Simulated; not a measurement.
Lu II, configuration [Xe] 4f14 6s2.

Calculated with a radial shooting solver on a logarithmic mesh with Libxc functionals: scalar-relativistic Kohn-Sham, PBE, spin-polarised, spherical densities, point nucleus.

Energy parts (eV):
part                      energy
total                 -396283.54
kinetic                433079.29
electron-nucleus      -976010.98
Hartree                154808.67
exchange-correlation    -8160.51

Orbitals (lengths in bohr, moments of r in powers of bohr; <r^-3> diverges for s and p1/2):
[
 {"orbital": "1s", "occ.": "2", "eigenvalue (eV)": "-63255.36", "<r^-3>": "-", "<r^2>": "0.0005119", "<1/r>": "82.24", "<r>": "0.01932"},
 {"orbital": "2s", "occ.": "2", "eigenvalue (eV)": "-10774.83", "<r^-3>": "-", "<r^2>": "0.007917", "<1/r>": "19.19", "<r>": "0.08183"},
 {"orbital": "2p", "occ.": "6", "eigenvalue (eV)": "-9479.161", "<r^-3>": "16860", "<r^2>": "0.006494", "<1/r>": "17.55", "<r>": "0.07292"},
 {"orbital": "3s", "occ.": "2", "eigenvalue (eV)": "-2448.617", "<r^-3>": "-", "<r^2>": "0.05167", "<1/r>": "7.093", "<r>": "0.2126"},
 {"orbital": "3p", "occ.": "6", "eigenvalue (eV)": "-2059.875", "<r^-3>": "3699", "<r^2>": "0.05225", "<1/r>": "6.589", "<r>": "0.2123"},
 {"orbital": "3d", "occ.": "10", "eigenvalue (eV)": "-1593.538", "<r^-3>": "483.5", "<r^2>": "0.04344", "<1/r>": "6.237", "<r>": "0.1925"},
 {"orbital": "4s", "occ.": "2", "eigenvalue (eV)": "-494.5226", "<r^-3>": "-", "<r^2>": "0.2579", "<1/r>": "3.000", "<r>": "0.4779"},
 {"orbital": "4p", "occ.": "6", "eigenvalue (eV)": "-367.0037", "<r^-3>": "843.0", "<r^2>": "0.2936", "<1/r>": "2.734", "<r>": "0.5079"},
 {"orbital": "4d", "occ.": "10", "eigenvalue (eV)": "-200.7571", "<r^-3>": "93.05", "<r^2>": "0.3482", "<1/r>": "2.420", "<r>": "0.5476"},
 {"orbital": "5s", "occ.": "2", "eigenvalue (eV)": "-69.9709", "<r^-3>": "-", "<r^2>": "1.537", "<1/r>": "1.136", "<r>": "1.169"},
 {"orbital": "5p", "occ.": "6", "eigenvalue (eV)": "-40.4152", "<r^-3>": "107.4", "<r^2>": "2.180", "<1/r>": "0.9427", "<r>": "1.384"},
 {"orbital": "4f", "occ.": "14", "eigenvalue (eV)": "-18.4734", "<r^-3>": "13.90", "<r^2>": "0.6890", "<1/r>": "1.829", "<r>": "0.7212"},
 {"orbital": "6s", "occ.": "2", "eigenvalue (eV)": "-11.0507", "<r^-3>": "-", "<r^2>": "11.99", "<1/r>": "0.3849", "<r>": "3.265"}
]

The highest occupied level is 6s at -11.051 eV. Summed over all electrons, <r^2> = 56.44 bohr^2, which gives a Langevin (diamagnetic) susceptibility term of -44.7 x 10^-6 cm^3/mol. The density falls to 0.001 e/bohr^3 at r = 4.63 bohr.

Timing: the run behind this took 0.31 s of wall time on one thread (processor not recorded).
